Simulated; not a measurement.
System: SiH₃Cl, charge 0, singlet. SiH3Cl (SMILES [SiH3]Cl).
wB97X-D3(BJ)/def2-SVP geometry:
```
Si
H 1 1.4858
H 1 1.4858 2 110.14
H 1 1.4858 2 110.14 3 121.69
Cl 1 2.0661 2 108.79 3 -119.16
```

Hartree-Fock and MP2 correlation energies in hartree. Radicals and triplets start from unrestricted determinants; spin-orbit coupling is neglected. Correlated methods leave the cores frozen. No relativity.

| basis | X | E(HF) | E(corr, MP2) |
|---|---|---|---|
| cc-pV(T+d)Z | 3 | -750.26197 | -0.31963 |
| cc-pV(Q+d)Z | 4 | -750.26951 | -0.34922 |
| cc-pV(5+d)Z | 5 | -750.27083 | withheld |

**Question.** Fit E(corr) = E∞ + A/X³ to X = 3 and 4, predict X = 5, and compare with the run.

**Answer.** A = (-0.31963 - (-0.34922))/(1/27 - 1/64) = 1.3819; E∞ = -0.34922 - A/64 = -0.37081; at X = 5, E∞ + A/125 = -0.35976. The run gave -0.36136, 1.60 mEh below the prediction. The same form on X = 4 and 5 gives E∞ = -0.37410, 3.28 mEh below the first estimate.
